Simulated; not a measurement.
Polarisabilities and homonuclear dispersion coefficients (atomic units). All-electron calculation, scalar-relativistic Kohn-Sham, LB94 model potential, spin-unpolarised, spherical densities, finite nucleus; Fermi nuclear charge, rms radius of each element as measured or else 0.836 A^(1/3) + 0.57 fm. Program: a radial shooting solver on a logarithmic mesh with Libxc functionals. Response by self-consistent Sternheimer equations with the Hartree and adiabatic LDA kernel, the relativistic mass of each level held fixed and spin-orbit coupling left out. For heavy and open-shell atoms this level of theory can miss by tens of per cent. "Uncoupled" leaves out the induced potential. Quadrupole and octupole values are given only where no p, d or f shell is open.

species,configuration,alpha1 (bohr^3),"alpha1, uncoupled",alpha2 (bohr^5),alpha3 (bohr^7),C6,C8,recommended alpha1
Rn,[Rn],32.80,55.84,260.7,4476,396.7,16470,35 +/- 2
Fr+,[Rn],19.90,33.94,118.2,1447,203.5,6357,-
Ra2+,[Rn],13.64,23.24,66.21,625.8,121.7,3081,-
Ac3+,[Rn],10.04,17.06,41.82,318.1,79.60,1703,-
Th4+,[Rn],7.735,13.12,28.66,179.4,55.33,1025,-
Pa5+,[Rn],6.160,10.42,20.91,108.9,40.17,655.3,-
U6+,[Rn],5.028,8.484,16.12,69.73,-,-,-
Np7+,[Hg] 5f1 6p5,4.117,6.979,-,-,-,-,-
Pu8+,[Hg] 5f3 6p3,3.312,5.705,-,-,-,-,-

Recommended values: Schwerdtfeger and Nagle, table of static dipole polarisabilities (2023 update), measured or computed.

Beside tabulated values, note that spin-unpolarised runs miss the spin-polarisation part of the exchange energy of open shells.

Timing: 9 timed runs behind this took 0.69 to 0.8 s of wall time each (median 0.72 s), on one thread (processor not recorded).
